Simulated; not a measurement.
Ionisation ladder of rhenium, from Re44+ to Re65+. Each ion is in the ground configuration listed by NIST, and IE = E(next ion) - E(this ion). Method: Dirac Kohn-Sham, PBE, spin-unpolarised, spherical densities, point nucleus; open shells are shared between the two j in proportion to 2j + 1; computed with a radial shooting solver on a logarithmic mesh with Libxc functionals.

Re44+: configuration [Ar] 3d10 4s2 4p1; E (hartree) -15406.8572; IE, Delta-SCF (eV) 2235.0; IE, NIST (eV) 2302; kind theory; error (eV) -67.0
Re45+: configuration [Ar] 3d10 4s2; E (hartree) -15324.7223; IE, Delta-SCF (eV) 2465.0; IE, NIST (eV) 2450; kind theory; error (eV) +15.0
Re46+: configuration [Ar] 3d10 4s1; E (hartree) -15234.1357; IE, Delta-SCF (eV) 2524.5; IE, NIST (eV) 2514.5; kind semi-emp.; error (eV) +10.0
Re47+: configuration [Ar] 3d10; E (hartree) -15141.3621; IE, Delta-SCF (eV) 4241.7; IE, NIST (eV) 4214; kind exp.; error (eV) +27.7
Re48+: configuration [Ar] 3d9; E (hartree) -14985.4841; IE, Delta-SCF (eV) 4373.6; IE, NIST (eV) 4335; kind theory; error (eV) +38.6
Re49+: configuration [Ar] 3d8; E (hartree) -14824.7561; IE, Delta-SCF (eV) 4507.1; IE, NIST (eV) 4468; kind theory; error (eV) +39.1
Re50+: configuration [Ar] 3d7; E (hartree) -14659.1238; IE, Delta-SCF (eV) 4642.0; IE, NIST (eV) 4609; kind theory; error (eV) +33.0
Re51+: configuration [Ar] 3d6; E (hartree) -14488.5334; IE, Delta-SCF (eV) 4778.4; IE, NIST (eV) 4745; kind theory; error (eV) +33.4
Re52+: configuration [Ar] 3d5; E (hartree) -14312.9321; IE, Delta-SCF (eV) 4916.1; IE, NIST (eV) 4877; kind theory; error (eV) +39.1
Re53+: configuration [Ar] 3d4; E (hartree) -14132.2679; IE, Delta-SCF (eV) 5055.3; IE, NIST (eV) 5099; kind theory; error (eV) -43.7
Re54+: configuration [Ar] 3d3; E (hartree) -13946.4899; IE, Delta-SCF (eV) 5195.8; IE, NIST (eV) 5236; kind theory; error (eV) -40.2
Re55+: configuration [Ar] 3d2; E (hartree) -13755.5484; IE, Delta-SCF (eV) 5337.6; IE, NIST (eV) 5388; kind theory; error (eV) -50.4
Re56+: configuration [Ar] 3d1; E (hartree) -13559.3953; IE, Delta-SCF (eV) 5480.7; IE, NIST (eV) 5528; kind theory; error (eV) -47.3
Re57+: configuration [Ar]; E (hartree) -13357.9842; IE, Delta-SCF (eV) 6056.5; IE, NIST (eV) 5919; kind theory; error (eV) +137.5
Re58+: configuration [Ne] 3s2 3p5; E (hartree) -13135.4128; IE, Delta-SCF (eV) 6184.9; IE, NIST (eV) 6042; kind theory; error (eV) +142.9
Re59+: configuration [Ne] 3s2 3p4; E (hartree) -12908.1211; IE, Delta-SCF (eV) 6313.8; IE, NIST (eV) 6176; kind theory; error (eV) +137.8
Re60+: configuration [Ne] 3s2 3p3; E (hartree) -12676.0919; IE, Delta-SCF (eV) 6443.1; IE, NIST (eV) 6300; kind theory; error (eV) +143.1
Re61+: configuration [Ne] 3s2 3p2; E (hartree) -12439.3136; IE, Delta-SCF (eV) 6572.4; IE, NIST (eV) 6810; kind theory; error (eV) -237.6
Re62+: configuration [Ne] 3s2 3p1; E (hartree) -12197.7816; IE, Delta-SCF (eV) 6701.6; IE, NIST (eV) 6952; kind theory; error (eV) -250.4
Re63+: configuration [Ne] 3s2; E (hartree) -11951.5015; IE, Delta-SCF (eV) 7258.9; IE, NIST (eV) 7230; kind theory; error (eV) +28.9
Re64+: configuration [Ne] 3s1; E (hartree) -11684.7410; IE, Delta-SCF (eV) 7383.9; IE, NIST (eV) 7366; kind theory; error (eV) +17.9
Re65+: configuration [Ne]; E (hartree) -11413.3887; IE, Delta-SCF (eV) 16613.6; IE, NIST (eV) 16080; kind theory; error (eV) +533.6

Reference values: NIST Atomic Spectra Database (exp. = measured, semi-emp. = semi-empirical, theory = theoretical value adopted there). The ionisation energy per charge of the ion left behind rises most, in proportion, at Re65+ ([Ne]), from 113.60 to 251.72 eV. Spin polarisation and multiplet splitting are left out, so open shells lie too high by an amount that depends on their filling. Sharing an open shell by 2j + 1 raises it above the true ground level by a part of the spin-orbit splitting, which enters the differences from NIST.

Beside tabulated values, note that spin-unpolarised runs miss the spin-polarisation part of the exchange energy of open shells.

Time and hardware: 23 timed runs behind this took 0.04 to 0.11 s of wall time each (median 0.08 s), on one thread (processor not recorded).
